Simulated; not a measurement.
Ideal-gas functions of `O=C=N[Si](F)F` radical at 400 K and 1 bar, from a frequency run at PBE0-D4/def2-TZVP.

Molar mass 108.1 g/mol, point group Cs (symmetry number 1), electronic degeneracy 2, moments of inertia 68.024, 326.215, 381.682 u Å². Harmonic wavenumbers (cm⁻¹, unscaled): 27, 93, 267, 272, 376, 619, 637, 681, 886, 953, 1511, 2409.

Use S(trans) = R[1.5 ln M + 2.5 ln T − 1.1517]; rotational temperatures θ = 24.2544 K / I; S(rot) = R[ln(√π/σ · √(T³/θAθBθC)) + 1.5]; for each mode x = 1.438777 ν̃/T, S = R[x/(eˣ − 1) − ln(1 − e⁻ˣ)] and H = RT x/(eˣ − 1); 1 cm⁻¹ = 0.0119627 kJ/mol; R = 8.31446 J/(mol·K).

Q: By hand: the entropy, in J/(mol·K).

A: Translation 173.4. Rotation: θ = 0.3566, 0.0744, 0.0635 K, giving 118.5. Vibration, mode by mode: 27.71, 17.46, 8.96, 8.82, 6.41, 3.19, 3.03, 2.68, 1.49, 1.23, 0.23, 0.01, in all 81.2. Electronic 5.8. Sum 378.9 J/(mol·K).

Q: By hand: H − E and G − E in kJ/mol, counted from the electronic energy.

A: Zero-point energy ½ × 8731 × 0.0119627 = 52.2; thermal vibration 14.9; translation, rotation and pV give 4 RT = 13.3. H − E = 80.4 kJ/mol, and G − E = 80.4 − 400 × 378.9/1000 = -71.2 kJ/mol.

Vibration gives 21 % of the entropy, 45.2 J/(mol·K) of it from the modes under 150 cm⁻¹: soft modes count most, and the harmonic formula is weakest for them. The sum counts one conformer and one mirror image; others add a mixing term.

Wall times of runs on this molecule (6 atoms): PBE0-D4/def2-TZVP relaxation, 33 s; PBE0-D4/def2-TZVP vibrational analysis, 76 s. They ran on 4 threads of Arm Neoverse V2. The hosts were shared, so the times are rough. The program was a development build.
